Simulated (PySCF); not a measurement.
Method: B3LYP-D3(BJ)/def2-TZVP // r2SCAN-D4/def2-SVP (PySCF 2.14.0). All species are isolated molecules in the gas phase. One relaxed conformer stands for a flexible species; it need not be the lowest. B3LYP has the VWN-RPA correlation part, as in Gaussian. 

Reference species: [W(NH2)5(CH3)] (neutral, multiplicity 1).

* **HOMO–LUMO gap**: 4.47 eV
* **mean distance from the central atom to its bonded neighbours**: 2.036 Å

Changed species: [W(NH2)2(CH3)4] (4 of 6 NH2 replaced by CH3; the reference has 1 of 6 NH2 replaced by CH3).

What does the change do to the HOMO–LUMO gap and mean distance from the central atom to its bonded neighbours?

the HOMO–LUMO gap rises by 0.25 eV, to 4.72 eV; the mean distance from the central atom to its bonded neighbours increases by 0.082 Å, to 2.118 Å.
